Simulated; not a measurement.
Results of a calculation; reference values are marked as such.
Valence configurations of neutral rutherfordium (all share [Rn]). Level of theory: Dirac Kohn-Sham, BLYP, spin-unpolarised, spherical densities, finite nucleus; open shells fill j = l - 1/2 first; Fermi nuclear charge, rms radius 5.95 fm (estimated from 0.836 A^(1/3) + 0.57 fm) (a radial shooting solver on a logarithmic mesh with Libxc functionals). Energies are relative to 5f14 6d2 7s2; eigenvalues in eV.

[
 {"valence": "5f14 6d2 7s2", "E (eV)": "0.000", "e(5f5/2)": "-17.942", "e(5f7/2)": "-14.962", "e(6d3/2)": "-2.295", "e(7p1/2)": "-", "e(7p3/2)": "-"},
 {"valence": "5f13 6d2 7s2 7p1", "E (eV)": "16.363", "e(5f5/2)": "-25.382", "e(5f7/2)": "-22.282", "e(6d3/2)": "-4.907", "e(7p1/2)": "-2.635", "e(7p3/2)": "-"},
 {"valence": "5f14 6d4", "E (eV)": "6.779", "e(5f5/2)": "-16.461", "e(5f7/2)": "-13.485", "e(6d3/2)": "-1.683", "e(7p1/2)": "-", "e(7p3/2)": "-"},
 {"valence": "5f14 6d3 7s1", "E (eV)": "3.314", "e(5f5/2)": "-17.079", "e(5f7/2)": "-14.102", "e(6d3/2)": "-1.909", "e(7p1/2)": "-", "e(7p3/2)": "-"},
 {"valence": "5f14 6d2 7s1 7p1", "E (eV)": "3.835", "e(5f5/2)": "-19.106", "e(5f7/2)": "-16.125", "e(6d3/2)": "-3.192", "e(7p1/2)": "-2.313", "e(7p3/2)": "-"},
 {"valence": "5f13.5 6d2 7s2 7p0.5", "E (eV)": "7.372", "e(5f5/2)": "-21.580", "e(5f7/2)": "-18.540", "e(6d3/2)": "-3.542", "e(7p1/2)": "-2.202", "e(7p3/2)": "-"},
 {"valence": "5f13.5 6d2.5 7s2", "E (eV)": "6.812", "e(5f5/2)": "-20.364", "e(5f7/2)": "-17.326", "e(6d3/2)": "-2.744", "e(7p1/2)": "-", "e(7p3/2)": "-"},
 {"valence": "5f14 6d2 7s1.5 7p0.5", "E (eV)": "1.892", "e(5f5/2)": "-18.536", "e(5f7/2)": "-15.556", "e(6d3/2)": "-2.755", "e(7p1/2)": "-2.058", "e(7p3/2)": "-"},
 {"valence": "5f14 7s1 7p3", "E (eV)": "9.022", "e(5f5/2)": "-25.063", "e(5f7/2)": "-22.069", "e(6d3/2)": "-", "e(7p1/2)": "-4.132", "e(7p3/2)": "-2.401"},
 {"valence": "5f14 6d1.5 7s2 7p0.5", "E (eV)": "0.353", "e(5f5/2)": "-19.102", "e(5f7/2)": "-16.119", "e(6d3/2)": "-3.038", "e(7p1/2)": "-2.131", "e(7p3/2)": "-"}
]

NIST lists [Rn] 5f14 6d2 7s2 as the ground configuration; this level of theory agrees among the configurations tried. The energies are those of spherical spin-averaged densities, not of single terms.

Cost: 10 timed runs behind this needed 0.24 to 0.26 s of wall time each (median 0.26 s), on one thread (processor not recorded).
